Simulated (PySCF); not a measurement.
Level of theory: B3LYP-D3(BJ)/def2-TZVP // PBE-D3(BJ)/def2-SVP (PySCF 2.14.0). Gas-phase values, no solvent. One relaxed conformer stands for a flexible species; it need not be the lowest. B3LYP has the VWN-RPA correlation part, as in Gaussian. 

Reference species: [Zn(NH2)2] (neutral, multiplicity 1).

The charge on the central atom (meta-Löwdin) comes out as 1.12 e. The mean distance from the central atom to its bonded neighbours is 1.830 Å and the LUMO is -0.76 eV.

Changed species: [Zn(NH2)(N(CH3)2)] (1 of 2 NH2 replaced by N(CH3)2; the reference has 0 of 2 NH2 replaced by N(CH3)2).

Task: Predict the effect on the charge on the central atom (meta-Löwdin), mean distance from the central atom to its bonded neighbours and LUMO.

Result: the charge on the central atom (meta-Löwdin) stays essentially unchanged; the mean distance from the central atom to its bonded neighbours falls by 0.007 Å, to 1.823 Å; the LUMO rises by 0.06 eV, to -0.70 eV.
